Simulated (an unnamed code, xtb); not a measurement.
# Redistribution: GaH(CH3)2 + Ga(CH3)(NH2)2 → Ga(CH3)2(NH2) + GaH(CH3)(NH2)

Species: GaH(CH3)2, singlet; Ga(CH3)(NH2)2, singlet; Ga(CH3)2(NH2), singlet; GaH(CH3)(NH2), singlet. The partners trade H for NH2; both sit on Ga, so the bond types are kept.

Shapes, held fixed at every level: PBE0-D4/def2-TZVP. Programs: unnamed code, xtb 6.7.1. Electronic energies: no zero-point or thermal term.

```json
{"level": "GFN0-xTB", "kind": "semi-empirical", "ΔE (kJ/mol)": "-11.0", "less CCSD(T)/def2-TZVPP": "+9.6", "core time (sum over the molecules)": "–"}
{"level": "HF/def2-TZVPP", "kind": "Hartree–Fock", "ΔE (kJ/mol)": "-13.4", "less CCSD(T)/def2-TZVPP": "+7.2", "core time (sum over the molecules)": "–"}
{"level": "SPW92/def2-TZVPP", "kind": "LDA", "ΔE (kJ/mol)": "-25.1", "less CCSD(T)/def2-TZVPP": "-4.5", "core time (sum over the molecules)": "17 s"}
{"level": "BHLYP-D4/def2-TZVPP", "kind": "global hybrid", "ΔE (kJ/mol)": "-18.0", "less CCSD(T)/def2-TZVPP": "+2.6", "core time (sum over the molecules)": "33 s"}
{"level": "wB97M-V/def2-TZVPP", "kind": "range-separated hybrid", "ΔE (kJ/mol)": "-19.7", "less CCSD(T)/def2-TZVPP": "+0.9", "core time (sum over the molecules)": "2 min"}
{"level": "wB97X-V/def2-TZVPP", "kind": "range-separated hybrid", "ΔE (kJ/mol)": "-19.0", "less CCSD(T)/def2-TZVPP": "+1.6", "core time (sum over the molecules)": "89 s"}
{"level": "CCSD/def2-SVP", "kind": "coupled cluster or CI", "ΔE (kJ/mol)": "-24.2", "less CCSD(T)/def2-TZVPP": "-3.6", "core time (sum over the molecules)": "–"}
{"level": "CCSD(T)/def2-TZVPP", "kind": "coupled cluster or CI", "ΔE (kJ/mol)": "-20.6", "less CCSD(T)/def2-TZVPP": "0.0", "core time (sum over the molecules)": "24 min"}
```

The highest level, CCSD(T)/def2-TZVPP, gives ΔE = -20.6 kJ/mol; the levels span -25.1 to -11.0. The column of differences is taken from that level and isn't an error. No measured value is set beside it here. Relativity is left out for Ga. Outer-core shells of Ga are correlated, in sets that cover them unevenly. Core time is wall time times threads, on shared x86 and Arm servers, and rough.

Run times, on various Intel Xeon processors (where recorded), for example: CCSD(T)/def2-SVP single point in the unnamed code (4 runs, 9 to 12 atoms), 3.6 to 8.5 s each on 2 to 4 threads; wB97M-V/def2-TZVPP single point in the unnamed code (4 runs, 9 to 12 atoms), 7 to 14 s each on 2 to 4 threads; PBE0-D4/def2-TZVP vibrational analysis in the unnamed code (2 runs, 9 to 12 atoms), 2.1 to 3 min each on 2 to 4 threads. Each time covers all that its run computed. Some hosts were shared, so the times are rough. The unnamed code was a development build.
